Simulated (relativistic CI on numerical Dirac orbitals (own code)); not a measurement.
## Electric-dipole lines of Rn⁶⁶⁺

Calculated at this level of theory: Dirac-Coulomb-Breit CI, orbitals from a KLI potential per configuration, QED by a radiative potential, unscaled Slater integrals (own radial code, finite nucleus).

CI space (outside the closed core [Ne]): 3s2 3p6 3d2, 3s2 3p5 3d3, 3s 3p6 3d3, 3s2 3p6 3d 4s, 3s2 3p6 3d 4p, 3s2 3p6 3d 4d, 3s2 3p5 3d2 4s, 3s2 3p6 3d 4f, 3s2 3p5 3d2 4p, 3s2 3p5 3d2 4d, 3s 3p6 3d2 4s, 3s2 3p6 4s2, 3p6 3d3 4p, 3s2 3p6 4s 4p, 3s 3p6 3d2 4p, 3s2 3p6 3d 5s, 3s2 3p6 3d 5d, 3s2 3p6 3d 5g, 3p6 3d4, 3p5 3d5, 3p5 3d4 4s, 3p6 3d3 4s, 3p5 3d3 4s2, 3s2 3p6 4s 4d, 3s2 3p5 4s2 4d, 3s2 3p6 4p2, 3s2 3p5 4s 4p2, 3s 3p6 3d 4s2, 3s 3p6 4s2 4p, 3s 3p6 4s2 4d. Double excitations out of closed p, d and f shells are left out; levels of such configurations are missing from the list, as are those of other unlisted configurations, and high levels can miss mixing partners. These lack a partner that the ground configuration has and come out too high: 3s2 3p5 3d2 4p, 3s2 3p5 3d2 4d.

```tsv
λ vac (Å)	Lower	Upper	A (s⁻¹)	gf	Branching (%)
3.7460	3s2 3p6 3d2 1G_4 [5]	3s2 3p5 3d2 4s 1G°_4 [294]	4.65e+13	8.80e-01	98.1
3.7582	3s2 3p6 3d2 3F_2 [1]	3s2 3p5 3d2 4s 3G°_3 [208]	6.30e+13	9.34e-01	99.8
3.7615	3s2 3p6 3d2 3F_2 [1]	3s2 3p5 3d2 4s 3F°_2 [207]	5.24e+13	5.56e-01	99.7
3.7634	3s2 3p6 3d2 3F_3 [3]	3s2 3p5 3d2 4s 3G°_4 [266]	5.27e+13	1.01e+00	98.0
3.7688	3s2 3p6 3d2 3F_4 [7]	3s2 3p5 3d2 4s 3G°_5 [393]	4.20e+13	9.84e-01	99.6
3.7697	3s2 3p6 3d2 1G_4 [5]	3s2 3p5 3d2 4s 1H°_5 [275]	4.76e+13	1.12e+00	99.7
11.172	3s2 3p6 3d2 3F_2 [1]	3s2 3p5 3d3 3D°_1 [83]	1.69e+13	9.50e-01	72.8
11.284	3s2 3p6 3d2 3F_3 [3]	3s2 3p5 3d3 3F°_3 [91]	6.60e+12	8.82e-01	47.8
11.295	3s2 3p6 3d2 3P_2 [4]	3s2 3p5 3d3 3S°_1 [93]	1.46e+13	8.38e-01	72.4
11.304	3s2 3p6 3d2 1G_4 [5]	3s2 3p5 3d3 1F°_3 [95]	1.31e+13	1.76e+00	92.0
11.359	3s2 3p6 3d2 3F_3 [3]	3s2 3p5 3d3 3D°_2 [90]	1.28e+13	1.24e+00	92.1
11.361	3s2 3p6 3d2 3P_1 [6]	3s2 3p5 3d3 3D°_2 [94]	9.88e+12	9.55e-01	69.2
11.398	3s2 3p6 3d2 1G_4 [5]	3s2 3p5 3d3 1G°_4 [92]	1.50e+13	2.63e+00	80.7
11.413	3s2 3p6 3d2 3F_4 [7]	3s2 3p5 3d3 3D°_3 [111]	8.50e+12	1.16e+00	68.1
11.418	3s2 3p6 3d2 3P_2 [4]	3s2 3p5 3d3 3F°_3 [91]	7.12e+12	9.74e-01	51.6
11.463	3s2 3p6 3d2 3F_4 [7]	3s2 3p5 3d3 3F°_4 [110]	1.12e+13	1.98e+00	100.0
11.469	3s2 3p6 3d2 3F_4 [7]	3s2 3p5 3d3 3G°_5 [109]	1.05e+13	2.28e+00	99.7
11.645	3s2 3p6 3d2 3F_2 [1]	3s2 3p5 3d3 3F°_2 [82]	9.35e+12	9.51e-01	99.9
12.340	3s2 3p5 3d3 3H°_6 [19]	3s 3p6 3d3 3G_5 [121]	1.03e+13	2.58e+00	59.3
12.410	3s2 3p5 3d3 3F°_3 [12]	3s 3p6 3d3 3D_2 [100]	1.19e+13	1.37e+00	68.1
22.430	3s2 3p6 3d2 3F_3 [3]	3s2 3p5 3d3 3F°_3 [62]	1.55e+12	8.19e-01	62.8
22.545	3s2 3p6 3d2 1G_4 [5]	3s2 3p5 3d3 1F°_3 [69]	2.47e+12	1.32e+00	95.6
22.564	3s2 3p6 3d2 3F_4 [7]	3s2 3p5 3d3 3D°_3 [79]	2.55e+12	1.36e+00	92.4
22.686	3s2 3p6 3d2 3F_3 [3]	3s2 3p5 3d3 3D°_2 [60]	1.77e+12	6.82e-01	84.0
22.818	3s2 3p6 3d2 3F_2 [1]	3s2 3p5 3d3 3G°_3 [34]	1.02e+12	5.58e-01	99.4
22.869	3s2 3p6 3d2 3F_2 [1]	3s2 3p5 3d3 3F°_2 [33]	2.12e+12	8.31e-01	99.4
22.973	3s2 3p6 3d2 1G_4 [5]	3s2 3p5 3d3 1G°_4 [65]	2.38e+12	1.69e+00	88.8
22.998	3s2 3p6 3d2 3F_2 [1]	3s2 3p5 3d3 3G°_3 [32]	1.44e+12	7.98e-01	98.8
23.244	3s2 3p6 3d2 3F_4 [7]	3s2 3p5 3d3 3F°_4 [77]	2.15e+12	1.57e+00	98.5
23.814	3s2 3p6 3d2 1G_4 [5]	3s2 3p5 3d3 1H°_5 [58]	8.69e+11	8.13e-01	99.2
```

Terms are leading LS components. Brackets give the number of a level in order of energy, since labels repeat. The list gives strong lines, with weight on those to low levels, without lines whose two gauges differ by over a factor of 2.5, among the lowest 400 of 2053 levels, so that lines to higher ones, which can be the strongest, are missing. Levels whose partners in the same complex of configurations lie outside the list can be far off, and so can their lines. Rates are taken at the computed energies, electric ones in the length gauge.

At this charge energies of transitions that change n are usually good to better than 1 %, and those within a shell (Δn = 0) to a few per cent.

LS names give the leading component of a level, which can be under half, so a name can repeat, a term be missing and a line seem to break the LS rules.

Time and hardware: the run behind this needed 2.9 s of wall time on one thread of AMD EPYC 7B13 (Zen 3). The host was shared with other jobs, which can slow a run.
